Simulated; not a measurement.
Starting geometry of a relaxation: C2H7Si (intended: SMILES C[SiH]C), flat 2D drawing taken as the geometry.

```xyz
10

C      1.6477     0.2277     0.0000
Si     0.0001    -0.7235     0.0000
C     -1.6475     0.2277     0.0000
H      2.5912     0.7724     0.0000
H      2.1904    -0.7123     0.0000
H      1.1044     1.1687     0.0000
H      0.0001    -2.1892     0.0000
H     -2.5916     0.7727     0.0000
H     -2.1912    -0.7139     0.0000
H     -1.1037     1.1696     0.0000
```
Charge 0, spin multiplicity 2.

Task: Where does a relaxation with B3LYP (VWN5)/def2-TZVP, unrestricted take it?

Result: After 31 energy evaluations the energy has fallen by 780.7 kJ/mol and the intended bonds are there. The end point (Cs): minimum.

Final geometry:
```xyz
10

C      1.5653     0.1834    -0.0975
Si     0.0003    -0.2962     0.8408
C     -1.5652     0.1861    -0.0956
H      2.4588    -0.1137     0.4547
H      1.5955    -0.3077    -1.0759
H      1.6129     1.2619    -0.2615
H     -0.0008    -1.7640     1.1108
H     -2.4586    -0.1068     0.4590
H     -1.5988    -0.3074    -1.0727
H     -1.6096     1.2643    -0.2621
```

At the end point <S²> = 0.75. The run left the plane of its flat start without a push: numerical noise or an electronic solution of lower symmetry broke it. Bonds are judged by distance (1.2 times the sum of covalent radii, 1.32 for bridging hydrogen, 1.5 where pieces are held stiffly; atoms across a flat four-ring of two O, N, S or halogen bridges, and doubly bridged s-block atoms, are not joined).
